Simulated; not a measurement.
All-electron atom: Mo4+ in [Kr] 4d1 5p1 (not the ground configuration). All-electron calculation, scalar-relativistic Kohn-Sham, BLYP, spin-polarised, spherical densities, finite nucleus; open shells are filled with parallel spins first (spin-orbit coupling, left out, can overturn this in heavy ions); Fermi nuclear charge, rms radius 4.4091 fm. Program: a radial shooting solver on a logarithmic mesh with Libxc functionals.

Normalised radial functions P(r) = r R(r), r in bohr:

```
   r/bohr * 4p up, o 4d up (the largest magnitude, 1.06, reaches the edge; | marks zero, & curves that meet)
 0.002097                             &
 0.002422                             &
 0.002797                             &
 0.003205                             &
 0.003701                             &
 0.004274                             &
 0.004897                             &
 0.005656                             &
 0.006479                             &
 0.007483                             &
 0.008642                             o*
 0.009901                             o*
  0.01143                             o*
  0.01321                             o*
  0.01513                             o *
  0.01747                             o *
  0.02002                             o *
  0.02312                             o  *
   0.0267                             o   *
  0.03059                             o   *
  0.03533                             o    *
  0.04047                             |o    *
  0.04674                             |o     *
  0.05398                             |o      *
  0.06185                             | o      *
  0.07142                             | o      *
  0.08249                             |  o     *
   0.0945                             |   o    *
   0.1091                             |    o *
    0.125                             |    *o
   0.1444                             |  *   o
   0.1668                            *|        o
   0.1911                        *    |         o
   0.2207                    *        |          o
   0.2548                 *           |          o
    0.292               *             |          o
   0.3372               *             |         o
   0.3863                 *           |       o
   0.4461                      *      |    o
   0.5152                            *o
   0.5903                         o   |      *
   0.6817                    o        |             *
    0.781               o             |                    *
    0.902           o                 |                        *
    1.042        o                    |                          *
    1.193      o                      |                         *
    1.378      o                      |                     *
    1.592        o                    |                 *
    1.824           o                 |            *
    2.106               o             |       *
    2.413                   o         |    *
    2.787                      o      | *
    3.218                         o   |*
    3.687                           o *
    4.258                            o*
    4.918                             &
    5.634                             &
    6.507                             &
    7.455                             &
     8.61                             &
```

4p up: eigenvalue -90.314 eV, 2 radial nodes at r = 0.160, 0.522 bohr, <r> = 1.18 bohr, 90 % of the charge inside 1.73 bohr. 4d up: eigenvalue -51.199 eV, 1 radial node at r = 0.522 bohr, <r> = 1.48 bohr, 90 % of the charge inside 2.24 bohr.

Time and hardware: the calculation behind this took 0.3 s of wall time on one thread (processor not recorded).
